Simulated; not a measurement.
Coupled-cluster diagnostics for the cluster Ta2C2 (the lowest singlet isomer of a short search).

Geometry of the singlet (PBE-D4/def2-TZVP):

```xyz
4

Ta   -0.203    0.375   -1.217
Ta    0.527   -0.660    0.975
C     0.794    1.110    0.260
C    -1.118   -0.825   -0.017
```

In the def2 sets Ta takes a core potential; there is no spin–orbit coupling. Correlated methods freeze 2 core orbitals; core or outer-core shells of Ta are correlated, in sets that lack core-valence functions. At PBE0-D4/def2-TZVP a triplet of charge 0 lies 0.23 eV below the restricted singlet, each at its own geometry. The structure comes from a short search, and lower isomers may exist.

Task: Estimate the CCSD(T) correlation energy, the shares of MP2 and (T), T1 and the reference's ⟨S²⟩ for: charge 0, singlet, own geometry in def2-TZVPP; and the rough time on 4 threads of Arm Neoverse V2 on a shared host.

Result: 
```tsv
state	basis	correlation (eV)	MP2 share (%)	(T) share (%)	T1	⟨S²⟩ (pure)	wall time	remarks
charge 0, singlet, own geometry	def2-TZVPP	-33.285	106.3	9.0	0.034	0.00 (0.00)	33 s	restricted SCF unstable
```
Customary marks for T1 are 0.02 (closed shells), 0.045 (open shells) and about 0.05 (3d metals). T1 exceeds 0.02 in 1 of 1 rows and 0.045 in 0; the higher it lies, the less the single-reference result can be trusted.
